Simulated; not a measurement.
Reactions of `N[SiH2][SiH](O)F`.

Calculated with an electronic-structure code (gas phase, PBE0-D4/def2-TZVP geometries, no zero-point term in ΔE). CCSD(T)/CBS adds triple-zeta CCSD(T) − MP2 to the extrapolated MP2 energy (def2 sets, frozen cores). This one scheme is used for every species. def2 core potentials past Kr. For Br, Ga, In, Se outer-core shells are correlated without core-valence functions, which leaves a few kJ/mol of doubt a bond. Scalar relativity is left out up to krypton. One conformer a species, not always the lowest.

Question: Order these by ΔE at CCSD(T)/CBS, lowest first. (Best estimate.)
A. `N[SiH2][SiH](O)F` + `[SiH3]C[SeH]` → `N[SiH2]C[SeH]` + `O[SiH](F)[SiH3]`
B. `N[SiH2][SiH](O)F` + `CO[SiH](N)F` → `N[SiH2]O[SiH](N)F` + `C[SiH](O)F`
C. `N[SiH2][SiH](O)F` + BH₃ → `B[SiH](F)[SiH2]N` + H₂O
D. `N[SiH2][SiH](O)F` + `C[SiH2]O` → `C[SiH2]O[SiH2]N` + `O[SiH2]F`
E. `N[SiH2][SiH](O)F` + `C[O][Zn][OH]` → `CO[SiH2][SiH](O)F` + `[NH2][Zn][OH]`
F. `N[SiH2][SiH](O)F` + `C[SeH]` → `C[Se][SiH](O)F` + `N[SiH3]`
G. `N[SiH2][SiH](O)F` + `[OH][In]([F])[Br]` → `N[SiH2][SiH](F)Br` + `[OH][In]([OH])[F]`
H. `N[SiH2][SiH](O)F` + `[CH3][GaH][SiH3]` → `O[SiH](F)[SiH3]` + `N[CH2][GaH][SiH3]`

Answer: B (-61.7 kcal/mol), D (-35.7 kcal/mol), F (-20.5 kcal/mol), E (-7.5 kcal/mol), A (-4.1 kcal/mol), G (+25.3 kcal/mol), C (+28.9 kcal/mol), H (+31.4 kcal/mol).

Largest T1 diagnostic: 0.017, for `[OH][In]([OH])[F]`.

Wall-clock times of runs on species here (3 to 14 atoms): PBE0-D4/def2-TZVP relaxation (24 runs), 0.8 s to 7.6 min each on 2 to 4 threads, plus one NVIDIA H100 GPU for 2 of the runs; PBE0-D4/def2-TZVP vibrational analysis (15 runs), 0.8 s to 5 min each on 2 to 4 threads. They ran on various AMD EPYC and Arm Neoverse processors (where recorded). Some hosts and some GPUs were shared, and the program was a development build.
